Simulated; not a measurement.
Reactions of `NB(O[SiH3])O[SiH3]`.

Gas-phase electronic energies from the program, PBE0-D4/def2-TZVP geometries. CCSD(T)/CBS is the MP2 limit (def2-TZVPP, def2-QZVPP) plus CCSD(T) − MP2 in def2-TZVPP, frozen cores. This one scheme is used for every species, atoms too. For atomizations the MP2-based limit and the directly extrapolated one differ by several kJ/mol either way, and by 10 to 25 for some Ge, Se and Sn compounds, so smaller differences from it don't rank the levels. Double bonds are as drawn, so ΔE can hold a change between cis and trans. Functionals use def2-TZVPP. B3LYP here is the variant with VWN-RPA as its local correlation; programs differ in this. Open shells (•) are unrestricted, without spin–orbit coupling. Spin–orbit coupling would lower the free atoms: a little for B, O, Si. def2 core potentials past Kr. For Ga, Sn outer-core shells are correlated without core-valence functions, so the limit isn't a true one: a few kJ/mol of doubt a bond, and 10 to 20 or more in all where bonds break to atoms. Scalar relativity is left out up to krypton. Each species was taken in one conformer, which may not be the lowest.

| reaction | ωB97X-V (kcal/mol) | B2PLYP (kcal/mol) | PBE-D4 (kcal/mol) | B3LYP-D4 (kcal/mol) | CCSD(T)/CBS(def2) (kcal/mol) |
| --- | --- | --- | --- | --- | --- |
| `NB(O[SiH3])O[SiH3]` + `O[SiH](F)F` → `F[SiH](F)O[SiH3]` + `NB(O)O[SiH3]` | -2.2 | -2.5 | -1.5 | -2.1 | -2.3 |
| `NB(O[SiH3])O[SiH3]` + H₂S → `[SiH3]OB(S)O[SiH3]` + NH₃ | 10.9 | 11.5 | 8.9 | 10.7 | 10.5 |
| `NB(O[SiH3])O[SiH3]` + `O[SiH3]` → `[SiH3]OB(O[SiH3])O[SiH3]` + NH₃ | -8.2 | -8.0 | -7.2 | -8.7 | -8.7 |
| `NB(O[SiH3])O[SiH3]` → B• + 8 H• + N• + 2 O• + 2 Si• | 1261.3 | 1243.6 | 1259.1 | 1256.9 | 1256.9 |
| `NB(O[SiH3])O[SiH3]` + H₂ → `NBO[SiH3]` + `O[SiH3]` | 23.2 | 22.2 | 22.4 | 24.3 | 23.7 |
| `NB(O[SiH3])O[SiH3]` + H₂S → `NB(S)O[SiH3]` + `O[SiH3]` | 16.0 | 16.2 | 13.4 | 16.7 | 15.9 |
| `NB(O[SiH3])O[SiH3]` → `NB(O)O[SiH3]` + `[SiH2]` | 81.0 | 78.2 | 76.7 | 78.5 | 78.8 |
| `NB(O[SiH3])O[SiH3]` + `[OH][Ga]([OH])[SH]` → `[OH][Ga]([SH])[O][SiH3]` + `NB(O)O[SiH3]` | -1.4 | -1.5 | -0.8 | -1.0 | -1.4 |
| `NB(O[SiH3])O[SiH3]` + `N/C=C\F` → `[SiH3]OBO[SiH3]` + `N/C=C(\N)F` | 32.1 | 33.0 | 31.1 | 33.3 | 33.7 |
| `NB(O[SiH3])O[SiH3]` + `[NH2][Sn][OH]` → `[NH2][Sn][O][SiH3]` + `NB(O)O[SiH3]` | -3.6 | -3.9 | -3.4 | -3.6 | -4.0 |

Largest T1 diagnostic: 0.017, for `[NH2][Sn][OH]`.

Wall-clock times of runs on species here (2 to 16 atoms): PBE-D4/def2-TZVPP single point (20 runs), 0.1 to 6.5 s each on 2 to 4 threads, plus one NVIDIA H100 GPU for 2 of the runs; wB97X-V/def2-TZVPP single point (20 runs), 0.15 to 16 s each on 2 to 4 threads, plus one NVIDIA H100 GPU for 2 of the runs; MP2/def2-QZVPP single point (15 runs), 2.4 to 29 s each on 2 to 4 threads, plus one NVIDIA H100 GPU for 3 of the runs; PBE0-D4/def2-TZVP vibrational analysis (17 runs), 0.15 s to 3 min each on 2 to 4 threads, plus one NVIDIA H100 GPU for 2 of the runs. They ran on various AMD EPYC, Arm Neoverse and Intel Xeon processors (where recorded). Some hosts and some GPUs were shared with other jobs. The program was a development build.
